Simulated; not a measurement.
**Energy profile**

The step: BCl₃ ([Cl][B]([Cl])[Cl]) + CH₅N ([CH3][NH2]) → CH₄BCl₂N ([CH3][NH][B]([Cl])[Cl]) + HCl; bonds formed: Cl2–H5; dative contacts that become bonds: B1–N6; bonds broken: B1–Cl2, H5–N6 (atoms numbered as in the saddle structure below).

```tsv
atom	x (Å)	y (Å)	z (Å)
B1	0.1157	-1.2897	0.1064
Cl2	2.4220	-0.3360	-0.8403
Cl3	-0.7325	-1.8231	-1.3119
Cl4	0.6344	-2.4072	1.3373
H5	1.2072	0.2776	0.0585
N6	0.0892	0.1628	0.4919
C7	-0.7991	1.1037	-0.2000
H8	0.0918	0.2854	1.4988
H9	-0.5581	1.0871	-1.2614
H10	-0.6245	2.1069	0.1864
H11	-1.8462	0.8323	-0.0655
```

Electronic energies by CCSD(T) at an estimated basis limit (MP2 extrapolated from triple and quadruple zeta, plus CCSD(T) − MP2 in triple zeta), on PBE0-D4/def2-TZVP structures; CH5BCl3N, closed shell; no counterpoise correction. Computed with an electronic-structure code (basis: def2-TZVPP and def2-QZVPP); correlated methods freeze the cores. Extrapolation: Hartree–Fock as exp(−7.88 √X), correlation as X^−2.97.

Question: Give the profile in kJ/mol, counted from the separated reactants. (An estimate is asked for; the value comes from the calculation.)

Answer: Computed:
| point | kJ/mol |
| --- | --- |
| separated: BCl3 (linked as [Cl][B]([Cl])[Cl]; B1, Cl2, Cl3, Cl4; singlet) + CH5N (linked as [CH3][NH2]; H5, N6, C7, H8, H9, H10, H11; singlet) | 0.0 |
| start structure | -142.5 |
| saddle | 2.7 |
| end structure | -74.6 |
| separated: CH4BCl2N (linked as [CH3][NH][B]([Cl])[Cl]; B1, Cl3, Cl4, N6, C7, H8, H9, H10, H11; singlet) + HCl (Cl2, H5; singlet) | -63.6 |

T1 diagnostic: at most 0.012.

The step is the kind of exchange with an N–H group that builds nitride films in atomic layer and chemical vapour deposition.

For scale, one of the runs: CCSD(T)/def2-TZVPP, 289 basis functions, launched by `dft run in.yaml --threads 8 --pin off --events-out ev --progress --plain --max-ram 19148MiB`. Hardware: 8 CPU threads of an Arm Neoverse V2, shared host. Wall time 3 min; peak host memory 8.8 GiB.
